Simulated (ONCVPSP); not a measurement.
## PBEsol ONCV dataset for Pb (Z = 82), scalar-relativistic all-electron reference.

The input file (ONCVPSP 4.0.1):

```
# ATOM AND REFERENCE CONFIGURATION
# atsym  z   nc   nv     iexc    psfile
  Pb 82.00   11    4  -116133      upf
#
#   n    l    f
    1    0    2.00
    2    0    2.00
    2    1    6.00
    3    0    2.00
    3    1    6.00
    3    2   10.00
    4    0    2.00
    4    1    6.00
    4    2   10.00
    4    3   14.00
    5    0    2.00
    5    1    6.00
    5    2   10.00
    6    0    2.00
    6    1    2.00
#
# PSEUDOPOTENTIAL AND OPTIMIZATION
# lmax
    2
#
#   l,   rc,      ep,       ncon, nbas, qcut
    0    2.00    0.00    4    9    2.70
    1    1.25    0.00    3    6    9.90
    2    1.25    0.00    4    7    8.70
#
# LOCAL POTENTIAL
# lloc, lpopt,  rc(5),   dvloc0
    4    5    0.85    3.00
#
# VANDERBILT-KLEINMAN-BYLANDER PROJECTORs
# l, nproj, debl
    0    1    1.20
    1    2    1.60
    2    2    1.40
#
# MODEL CORE CHARGE
# icmod, fcfact, rcfact
    2    0.60    1.05
#
# LOG DERIVATIVE ANALYSIS
# epsh1, epsh2, depsh
   -5.00    5.00    0.04
#
# OUTPUT GRID
# rlmax, drl
    6.00    0.01
#
# TEST CONFIGURATIONS
# ncnf
    4
# nvcnf
#   n    l    f
    4
    5    1    6.00
    5    2   10.00
    6    0    2.00
    6    1    1.00
#
    4
    5    1    6.00
    5    2   10.00
    6    0    2.00
    6    1    0.00
#
    4
    5    1    6.00
    5    2   10.00
    6    0    1.00
    6    1    0.00
#
    4
    5    1    6.00
    5    2   10.00
    6    0    0.00
    6    1    0.00
#
```

Command:

```bash
oncvpsp.x < Pb.dat > Pb.out
```

Output (shortened: citation, most of the input echo, consistency checks and plot data are left out):

```
ONCVPSP  (Optimized Norm-Conservinng Vanderbilt PSeudopotential)
scalar-relativistic version 4.0.1

#   n    l    f        energy (Ha)
    1    0    2.00    -3.2379205E+03
    2    0    2.00    -5.7914536E+02
    2    1    6.00    -4.9673924E+02
    3    0    2.00    -1.3901794E+02
    3    1    6.00    -1.1539643E+02
    3    2   10.00    -9.1318287E+01
    4    0    2.00    -3.1460537E+01
    4    1    6.00    -2.3720614E+01
    4    2   10.00    -1.4769915E+01
    4    3   14.00    -4.8853617E+00
    5    0    2.00    -5.2988758E+00
    5    1    6.00    -3.1535426E+00
    5    2   10.00    -7.7766547E-01
    6    0    2.00    -4.4450995E-01
    6    1    2.00    -1.2923283E-01

Reference configufation results
  iterations    23
  all-electron total energy (Ha)   -2.08763193D+04

Begin loop to  construct optimized pseudo wave functions
and semi-local pseudopoentials for all angular momenta

Calculating optimized projector #   1

 for l=   0

    Fraction of norm inside rc  0.390515
    Optimizing pswf for qcut=   2.71 a_B^-1,  ecut=   3.67 Ha
    Residual kinetic energy error=  1.51D-02 Ha

    Energy error per electron        Cutoff
         Ha          eV             Ha
         0.01000     0.27211        4.22
         0.00100     0.02721       33.32
         0.00010     0.00272       57.29
         0.00001     0.00027       67.40

Calculating optimized projector #   1

 for l=   1

    Fraction of norm inside rc  0.814981
    Optimizing pswf for qcut=   9.89 a_B^-1,  ecut=  48.94 Ha
    Residual kinetic energy error=  2.02D-05 Ha

    Energy error per electron        Cutoff
         Ha          eV             Ha
         0.01000     0.27211       29.26
         0.00100     0.02721       37.95
         0.00010     0.00272       44.15
         0.00001     0.00027       78.60

Calculating optimized projector #   2

 for l=   1

    Fraction of norm inside rc  0.028831
    Optimizing pswf for qcut=   9.89 a_B^-1,  ecut=  48.94 Ha
    Residual kinetic energy error=  4.32D-06 Ha

    Energy error per electron        Cutoff
         Ha          eV             Ha
         0.01000     0.27211       11.48
         0.00100     0.02721       31.57
         0.00010     0.00272       40.46
         0.00001     0.00027       46.83

   Wellstate for l =  2  n =  6
     eigenvalue =   0.6223
     asymptotic potential =   1.1223
     half-point radius =  3.7695

Calculating optimized projector #   1

 for l=   2

    Fraction of norm inside rc  0.520148
    Optimizing pswf for qcut=   8.69 a_B^-1,  ecut=  37.76 Ha
    Residual kinetic energy error=  1.02D-04 Ha

    Energy error per electron        Cutoff
         Ha          eV             Ha
         0.01000     0.27211       19.33
         0.00100     0.02721       24.04
         0.00010     0.00272       38.01
         0.00001     0.00027      102.34

Calculating optimized projector #   2

 for l=   2

    Fraction of norm inside rc  0.078386
    Optimizing pswf for qcut=   8.69 a_B^-1,  ecut=  37.76 Ha
    Residual kinetic energy error=  2.12D-05 Ha

    Energy error per electron        Cutoff
         Ha          eV             Ha
         0.01000     0.27211       16.77
         0.00100     0.02721       22.01
         0.00010     0.00272       26.49
         0.00001     0.00027       57.41

Construct Vanderbilt / Kleinmman-Bylander projectors

B matrix Hermiticity error, ll=   1
   1   2    4.4531E-04

  Orthonormal projector coefficients  1.9093E+01  2.6867E+00

B matrix Hermiticity error, ll=   2
   1   2    2.1178E-04

  Orthonormal projector coefficients  1.0964E+01  1.4236E+00

Model core correction analysis
  based on d2Exc/dn_idn_j

d2excae - all-electron derivatives

   -2.543828D-02   -1.837191D-02   -3.062725D-03   -1.116497D-03
   -1.837196D-02   -1.902565D-02   -8.784501D-03   -3.403628D-03
   -3.062654D-03   -8.783989D-03   -2.272548D-02   -1.698315D-02
   -1.116491D-03   -3.403317D-03   -1.698113D-02   -2.324345D-02

d2excps - pseudofunction derivatives with no core correction

   -3.602398D-02   -2.341044D-02   -3.947392D-03   -1.724246D-03
   -2.341075D-02   -2.166330D-02   -9.730741D-03   -3.668480D-03
   -3.947370D-03   -9.730241D-03   -2.262261D-02   -1.695068D-02
   -1.724285D-03   -3.668171D-03   -1.694867D-02   -2.327805D-02

rms 2nd derivative error    3.298100E-03

amplitude prefactor, scale prefactor
    9.6400    1.2147

d2excps - pseudofunction derivatives with core correction

   -2.544994D-02   -1.906124D-02   -3.607575D-03   -1.103636D-03
   -1.906127D-02   -1.983986D-02   -9.623236D-03   -3.419538D-03
   -3.607526D-03   -9.622738D-03   -2.262046D-02   -1.692848D-02
   -1.103628D-03   -3.419226D-03   -1.692648D-02   -2.324074D-02

rms 2nd derivative error    4.764429E-04

Pseudoatom total energy -150.968187

Diagnostic tests using Vanderbilt-Kleinman-Bylander pseudopotentials
  1 or more projectors used as specified by nproj input data

   l    rcore       rmatch      e in        delta e   norm test  slope test

   0   2.0103293   2.0713672  -0.4445099  -0.0000023   0.9999998   1.0000261

   1   1.2532183   1.2912687  -3.1535426   0.0000153   1.0002704   1.0003091
   1   1.2532183   1.2912687  -0.1292328   0.0000107   1.0001264   1.0001168

   2   1.2532183   1.2912687  -0.7776655   0.0000033   1.0001687   1.0002035
   2   1.2532183   1.2912687   0.6223345   0.0000198   1.0004279   1.0004279

 Testing for bound ghosts
   n   l    E NL Schr. Eq   E Basis Diag.   E Cutoff

       0                      -18.313798     64.52  WARNING - GHOST(-)
       0                       -1.555172     64.52  WARNING - GHOST(-)
   1   0       -0.444512       -0.442582     64.52

   2   1       -3.153527       -3.153539     98.97
   3   1       -0.129222        0.126542     98.97

   3   2       -0.777662       -0.773456    164.05

 Testing for highly-localized positive-energy ghosts
       l    <radius>/rc     E Basis Diag.   E Cutoff

       1        0.903867       11.987229     98.97  WARNING - GHOST(+)

Test configuration 0

   n   l     f        eae           eps        diff
   1   0  2.0000-3237.92051856
   2   0  2.0000 -579.14536252
   2   1  6.0000 -496.73924034
   3   0  2.0000 -139.01794427
   3   1  6.0000 -115.39643290
   3   2 10.0000  -91.31828667
   4   0  2.0000  -31.46053746
   4   1  6.0000  -23.72061399
   4   2 10.0000  -14.76991529
   4   3 14.0000   -4.88536166
   5   0  2.0000   -5.29887580
   5   1  6.0000   -3.15354261   -3.15352731    1.53D-05
   5   2 10.0000   -0.77766547   -0.77766220    3.27D-06
   6   0  2.0000   -0.44450995   -0.44451221   -2.26D-06
   6   1  2.0000   -0.12923283   -0.12922212    1.07D-05

    Total energies and differences
      AE_ref= -2.08763193D+04  AE_tst= -2.08763193D+04  dif=  0.00D+00
      PS_ref= -1.50968187D+02  PS_tst= -1.50968187D+02  dif= -1.42D-13
      PSP excitation error=  1.42D-13

Test configuration 1

   n   l     f        eae           eps        diff
   1   0  2.0000-3238.20599818
   2   0  2.0000 -579.42991502
   2   1  6.0000 -497.02387109
   3   0  2.0000 -139.30230560
   3   1  6.0000 -115.68080325
   3   2 10.0000  -91.60261352
   4   0  2.0000  -31.74481452
   4   1  6.0000  -24.00488215
   4   2 10.0000  -15.05415441
   4   3 14.0000   -5.16957149
   5   0  2.0000   -5.58287113
   5   1  6.0000   -3.43766760   -3.43848978   -8.22D-04
   5   2 10.0000   -1.06069774   -1.06103273   -3.35D-04
   6   0  2.0000   -0.70964069   -0.70963317    7.52D-06
   6   1  1.0000   -0.36297214   -0.36301042   -3.83D-05

    Total energies and differences
      AE_ref= -2.08763193D+04  AE_tst= -2.08760768D+04  dif=  2.42D-01
      PS_ref= -1.50968187D+02  PS_tst= -1.50725582D+02  dif=  2.43D-01
      PSP excitation error= -1.17D-04

Test configuration 2

   n   l     f        eae           eps        diff
   1   0  2.0000-3238.54362045
   2   0  2.0000 -579.76558624
   2   1  6.0000 -497.35969527
   3   0  2.0000 -139.63753094
   3   1  6.0000 -116.01604461
   3   2 10.0000  -91.93777562
   4   0  2.0000  -32.07979254
   4   1  6.0000  -24.33982832
   4   2 10.0000  -15.38902736
   4   3 14.0000   -5.50436354
   5   0  2.0000   -5.91691426
   5   1  6.0000   -3.77172738   -3.77399466   -2.27D-03
   5   2 10.0000   -1.39190417   -1.39288715   -9.83D-04
   6   0  2.0000   -1.01145216   -1.01146510   -1.29D-05

    Total energies and differences
      AE_ref= -2.08763193D+04  AE_tst= -2.08755826D+04  dif=  7.37D-01
      PS_ref= -1.50968187D+02  PS_tst= -1.50231056D+02  dif=  7.37D-01
      PSP excitation error= -4.65D-04

Test configuration 3

   n   l     f        eae           eps        diff
   1   0  2.0000-3238.98781602
   2   0  2.0000 -580.20552686
   2   1  6.0000 -497.79974378
   3   0  2.0000 -140.07729797
   3   1  6.0000 -116.45581383
   3   2 10.0000  -92.37733524
   4   0  2.0000  -32.51928962
   4   1  6.0000  -24.77920907
   4   2 10.0000  -15.82819353
   4   3 14.0000   -5.94334989
   5   0  2.0000   -6.35391899
   5   1  6.0000   -4.20782929   -4.20732128    5.08D-04
   5   2 10.0000   -1.81790673   -1.81812080   -2.14D-04
   6   0  1.0000   -1.37959190   -1.37998103   -3.89D-04

    Total energies and differences
      AE_ref= -2.08763193D+04  AE_tst= -2.08743890D+04  dif=  1.93D+00
      PS_ref= -1.50968187D+02  PS_tst= -1.49036774D+02  dif=  1.93D+00
      PSP excitation error= -1.12D-03

Test configuration 4

psatom: WARNING lschvkbb convergence error n,l,iter=   3   1   4
ea(ii),et,emin,emax -1.403186E-01 -1.543505E-01 -1.543505E-01 -1.543505E-01
run_config: WARNING for fully non-local PS atom, stg. 1
 WARNING no output for configuration 5
```

Note: ghosts flagged at negative energy: s at -498.3 eV, s at -42.3 eV; GHOST(+) flagged for p at 326.2 eV. A true bound ghost makes a file unfit for plane-wave use.

The run took about 4.5 s on one core of a shared server CPU.
